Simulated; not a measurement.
Bh2+, configuration [Rn] 5f14 6d3.5 7s1 7p0.5 (fractional occupations, a model configuration). Method: scalar-relativistic Kohn-Sham, BP86, spin-unpolarised, spherical densities, finite nucleus; Fermi nuclear charge, rms radius 5.97 fm (estimated from 0.836 A^(1/3) + 0.57 fm); computed with a radial shooting solver on a logarithmic mesh with Libxc functionals.

Local quantities along the radius. ELF = 1/(1 + alpha^2) is the electron localisation function; alpha = (tau - tau_W)/tau_unif compares the Pauli kinetic energy density with that of the uniform gas; r v_xc is r times the local exchange-correlation potential (hartree bohr); -r V(r) is the screened charge that the Kohn-Sham potential presents (atomic units); s = |grad rho|/(2 (3 pi^2)^(1/3) rho^(4/3)) is the reduced gradient. tau is taken from the large components.

r (bohr)     ELF    alpha   r v_xc  -r V(r)       s
0.0009139  1.000  0.01742  -0.1953    106.3  0.9960
0.001279   0.999  0.02267  -0.2291    106.0  0.8705
0.00179    0.999  0.03129  -0.2706    105.5  0.7842
0.002484   0.998  0.04621  -0.3180    104.9  0.7344
0.003476   0.994  0.07624  -0.3712    104.1  0.7169
0.004865   0.980   0.1431  -0.4241    103.0  0.7315
0.006753   0.915   0.3038  -0.4683    101.6  0.7673
0.00945    0.664   0.7114  -0.5011    99.68  0.7747
0.01322    0.362    1.328  -0.5298    97.18  0.6174
0.0185     0.410    1.199  -0.6042    93.96  0.3449
0.02569    0.679   0.6870  -0.7641    90.02  0.2952
0.03594    0.734   0.6023  -0.8770    84.97  0.4146
0.0503     0.443    1.120  -0.8915    78.79  0.4610
0.06982    0.417    1.183  -0.9836    71.66  0.2205
0.09771    0.694   0.6643   -1.230    63.35  0.2783
0.1367     0.448    1.111   -1.202    54.10  0.4224
0.1898     0.460    1.084   -1.322    44.66  0.1626
0.2656     0.701   0.6527   -1.531    35.14  0.3514
0.3717     0.316    1.471   -1.271    26.38  0.4849
0.5159     0.576   0.8573   -1.445    18.94  0.2200
0.722      0.568   0.8721   -1.472    12.48  0.4241
1.01       0.467    1.069   -1.330    7.970  0.5069
1.402      0.497    1.006   -1.190    5.296  0.6762
1.962      0.301    1.525  -0.9727    3.772  0.9347
2.746      0.221    1.880  -0.8091    3.039   1.234
3.812      0.127    2.618  -0.6180    2.660   2.261
5.335      0.019    7.229  -0.3219    2.325   5.699
7.465      0.001    38.53  -0.2229    2.223   20.31

On this mesh the ELF has minima near r = 0.016, 0.059, 0.16, 0.37 bohr, which separate the shells, and maxima near 0.030 (0.75), 0.098 (0.69), 0.27 (0.70), 0.61 (0.64), 1.2 (0.50).

Time and hardware: the run behind this needed 0.28 s of wall time on one thread (processor not recorded).
